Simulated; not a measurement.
The cluster ScC₄. Total charge 0; doublet. Geometry PBE0-D4/def2-SVP; atoms count from 1.

Cartesian coordinates in Å:
```
Sc -0.5535 0.0494 -0.2761
C 1.0539 -1.5336 -0.0528
C -0.6012 1.5897 1.0567
C -0.0448 2.0064 -0.0067
C 0.1457 -2.1120 -0.7212
```

No other spin state of charge 0 was run. Another isomer (doublet) lies 2.54 eV lower at PBE0-D4/def2-TZVP; other spin states weren't run for this one.

Question: Estimate the Mulliken populations from the PBE0/def2-TZVP orbitals of the program.

Answer: 
```tsv
atom	charge (e)	spin (α − β)	d electrons
Sc1	0.79	-0.08	1.27
C2	-0.16	0.58	–
C3	-0.22	0.03	–
C4	-0.22	0.03	–
C5	-0.19	0.44	–
```
Mulliken values and Mayer orders depend strongly on the basis.

Question: Where does the spin sit?

Answer: Summed by element: Sc -0.08, C 1.08, of 1 unpaired in all. Largest on single atoms: C2 0.58, C5 0.44, Sc1 -0.08.

Question: And the Mayer bond orders between bonded heavy atoms (over 0.3)?

Answer: Sc1–C2 0.59 (2.27 Å); Sc1–C3 1.21 (2.04 Å); Sc1–C4 1.21 (2.04 Å); Sc1–C5 0.56 (2.31 Å); C2–C5 2.54 (1.27 Å); C3–C4 2.06 (1.27 Å).
